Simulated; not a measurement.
## CH10AsBSi: structure from calculated spectroscopic constants

These gas-phase data were calculated for one isomer of CH10AsBSi at B3LYP-D3(BJ)/def2-SVP (harmonic, unscaled wavenumbers; equilibrium rotational constants with average atomic masses):

| Item | Value |
| --- | --- |
| rotational constants | 5.413, 1.875, 1.552 GHz |
| all wavenumbers above 1500 cm⁻¹ | 3137, 3130, 3036, 2543, 2516, 2422, 2251, 2239, 2234, 2222 |

Candidates:

(1) `[BH3-][AsH2+][SiH2]C`, a singlet
(2) `C[BH2-][AsH2+][SiH3]`, a singlet

Assign the data to one candidate and say why.

Candidate (1). 3 modes lie between 2350 and 2900 cm⁻¹, one for each B–H bond, while (2) has 2.

The same quantities for all candidates:

```tsv
	rotational constants (GHz)	wavenumbers above 1500 cm⁻¹	E above the lowest, B3LYP-D3(BJ)/def2-SVP (kcal/mol)
(1)	5.413, 1.875, 1.552	3137, 3130, 3036, 2543, 2516, 2422, 2251, 2239, 2234, 2222	0.0
(2)	4.486, 1.975, 1.5	3079, 3074, 3004, 2500, 2437, 2259, 2251, 2246, 2232, 2224	4.6
```

Harmonic stretches to hydrogen usually lie a few per cent above observed fundamentals. Each candidate is one conformer. Programs: an electronic-structure code.

Time and hardware: 4 timed runs behind this (inputs of 14 atoms) took 3.6 to 10 min of wall time each, on 2 threads of Intel Xeon at 2.5 GHz (Skylake/Cascade Lake). Launch command: `dft run input.yaml --threads 2 --pin off --max-ram 4350MiB --events-out events.jsonl --progress --plain --runs-dir runs`. The hosts were shared with other jobs. The program was a development build.
